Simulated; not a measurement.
Reactions of C₉H₂₀, SMILES `CC(C)CC(C)C(C)C`.

Program: an electronic-structure code. Geometries: PBE0-D4/def2-TZVP. ΔE: electronic, gas phase. CCSD(T)/CBS is the MP2 limit (def2-TZVPP, def2-QZVPP) plus CCSD(T) − MP2 in def2-TZVPP, frozen cores. This one scheme is used for every species. Functionals use def2-TZVPP. Triplets are unrestricted, without spin–orbit coupling. def2 core potentials past Kr. For Cd, In, Sn outer-core shells are correlated without core-valence functions, which leaves a few kJ/mol of doubt a bond. Each species was taken in one conformer, which may not be the lowest.

```json
{"reaction": "`CC(C)CC(C)C(C)C` + `[OH][SnH2][F]` → `CC(C)[O][SnH2][F]` + `CC(C)C(C)C`", "CCSD(T)/CBS(def2) (kJ/mol)": "22"}
{"reaction": "`CC(C)CC(C)C(C)C` + `[NH2][InH][Cl]` → `CC(C)[NH][InH][Cl]` + `CCCC(C)C`", "CCSD(T)/CBS(def2) (kJ/mol)": "14"}
{"reaction": "`CC(C)CC(C)C(C)C` + CH₄ → `CCC(C)C(C)C` + `CCC`", "CCSD(T)/CBS(def2) (kJ/mol)": "?"}
{"reaction": "`CC(C)CC(C)C(C)C` + `C[SiH2]P` → `CC[SiH2]P` + `CCCC(C)C(C)C`", "CCSD(T)/CBS(def2) (kJ/mol)": "?"}
{"reaction": "`CC(C)CC(C)C(C)C` + `CC(C)(C)O` → `CC(C)COC(C)(C)C` + `CCC(C)C`", "CCSD(T)/CBS(def2) (kJ/mol)": "29"}
{"reaction": "`CC(C)CC(C)C(C)C` → `CCC(C)CC(C)C` + `[CH2]` (triplet)", "CCSD(T)/CBS(def2) (kJ/mol)": "430"}
{"reaction": "`CC(C)CC(C)C(C)C` + `BCCN` → `BCC(C)N` + `CCCC(C)C(C)C`", "CCSD(T)/CBS(def2) (kJ/mol)": "?"}
{"reaction": "`CC(C)CC(C)C(C)C` + H₂ → `CCCC(C)C(C)C` + CH₄", "CCSD(T)/CBS(def2) (kJ/mol)": "-69"}
{"reaction": "`CC(C)CC(C)C(C)C` + `NB(O)O[SiH3]` → `COB(N)O[SiH3]` + `CCC(C)CC(C)C`", "CCSD(T)/CBS(def2) (kJ/mol)": "49"}
{"reaction": "`CC(C)CC(C)C(C)C` + `CC(C)[O][Cd][OH]` → `CC(C)[O][Cd][O]C(C)C` + `CCCC(C)C`", "CCSD(T)/CBS(def2) (kJ/mol)": "24"}
```

Task: Fill in the missing values. (Best estimate.)

Result: Computed: `CC(C)CC(C)C(C)C` + CH₄ → `CCC(C)C(C)C` + `CCC`: +8.2 kJ/mol; `CC(C)CC(C)C(C)C` + `C[SiH2]P` → `CC[SiH2]P` + `CCCC(C)C(C)C`: +8.2 kJ/mol; `CC(C)CC(C)C(C)C` + `BCCN` → `BCC(C)N` + `CCCC(C)C(C)C`: -15.3 kJ/mol.

Largest T1 diagnostic: 0.016, for `CC(C)[O][Cd][OH]`.

Wall-clock times of runs on species here (2 to 29 atoms): PBE0-D4/def2-TZVPP single point (25 runs), 0.05 to 21 s each on 2 to 6 threads, plus one NVIDIA H100 GPU for 13 of the runs; PBE0-D4/def2-TZVP vibrational analysis (11 runs), 0.15 s to 2.8 min each on 2 to 4 threads, plus one NVIDIA H100 GPU for one of the runs. They ran on various AMD EPYC, Arm Neoverse and Intel Xeon processors (where recorded). Some hosts and some GPUs were shared, and the program was a development build.
